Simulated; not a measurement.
Computed with an electronic-structure code on PBE0-D4/def2-TZVP structures; ΔE is electronic, products minus reactants. CCSD(T)/CBS is the MP2 limit (def2-TZVPP, def2-QZVPP) plus CCSD(T) − MP2 in def2-TZVPP, frozen cores. This one scheme is used for every species. DFT in def2-TZVPP. Each species was taken in one conformer, which may not be the lowest.

Reaction (formal exchange of groups at a B–S bond): `OB(S)Cl` + `C=S` → `OB(Cl)C=S` + H₂S

Question: Is it downhill or uphill in electronic energy at CCSD(T)/CBS, and by how much? (Estimate.)

Answer: the program gave: Uphill: ΔE = +9.6 kcal/mol.

Question: What do these levels give: ωB97X-V, B2PLYP, r2SCAN0, CAM-B3LYP, HF/def2-SVP, CCSD/def2-TZVPP? (An estimate is asked.)

Answer: Computed: ωB97X-V 10.1, B2PLYP 10.0, r2SCAN0 10.6, CAM-B3LYP 9.7, HF/def2-SVP 10.7, CCSD/def2-TZVPP 9.7 kcal/mol.

Largest T1 diagnostic among the species: 0.016.

Leaving LDA and LC-ωPBE aside and taking each functional with its dispersion term where it has one, the values, not all of them listed here, spread over 1.3 kcal/mol, from BLYP-D4 to r2SCAN0-D4. LDA lies −1.7 kcal/mol from PBE without D4. In def2-TZVPP, CCSD(T) changes the Hartree–Fock value by −1.9 kcal/mol (the triples alone add −0.2 kcal/mol) and MP2 changes it by −1.4 kcal/mol.

Wall times of runs on species here (3 to 7 atoms): CCSD(T)/def2-SVP single point (4 runs), 0.15 to 3.7 s each; PBE0-D4/def2-TZVP vibrational analysis (4 runs), 2.9 s to 2.4 min each. They ran on 2 threads of Arm Neoverse V1 (where recorded). Some hosts were shared, and the program was a development build.
